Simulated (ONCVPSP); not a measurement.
## Pseudopotential generation for radium: ONCV, Wu-Cohen, scalar-relativistic.

- Element: radium (Ra)
- Generator: ONCVPSP 4.0.1
- Type: optimised norm-conserving Vanderbilt (ONCV)
- Functional: Wu-Cohen
- Relativity: scalar-relativistic
- Frozen core: [Xe] 4f14 5d10
- Valence charge: 10
- Reference configuration: 6s2 6p6 7s2
- Partial waves: 6s+7s: rc 2.95 bohr, ncon 4, nbas 8, qcut 4.9 1/bohr, 3 projectors, debl 3.2 Ha; 6p: rc 2.60 bohr, ncon 3, nbas 6, qcut 4.8 1/bohr, 3 projectors, debl 1.9 Ha; d scattering state at 0.16 Ha: rc 3.10 bohr, ncon 4, nbas 8, qcut 2.8 1/bohr, 2 projectors, debl 2 Ha
- Local potential: polynomial inside 1.65 bohr (lpopt 2, dvloc0 -1 Ha)
- Core correction: Teter function fitted to the true core (icmod 2), fcfact 0.6

In the d channel the program set the typed energies aside and used 0.050, 2.050 Ha.

All-electron outer shells of the reference configuration (Wu-Cohen, scalar-relativistic, ld1.x):

```csv
shell,level (eV),outermost node (bohr),outermost maximum (bohr)
6s,-35.01,0.86,1.51
6p,-16.59,0.98,1.84
7s,-3.31,2.00,4.10
```

Estimate the cutoffs (Ha) at which the residual kinetic energy of the hardest occupied pseudo-wave falls to 1 and 0.1 mHa per electron.

7.3 Ha and 9.1 Ha.

What does a ghost test show?

No bound ghost flagged; GHOST(+) flagged for s at 119.8 eV, p at 192.5 eV.

Tests: 6s2 6p6 7s1; 6s2 6p6 7s0; 6s2 6p6 7s1.5; 6s2 6p6 6d1 7s1. Which has the largest error in its energy relative to the reference configuration, and how large is it?

6s2 6p6 6d1 7s1, with -6.4 meV (all-electron minus pseudo) on +1.99 eV.

The ONCVPSP run behind this took 6.9 s on one thread (processor not recorded).
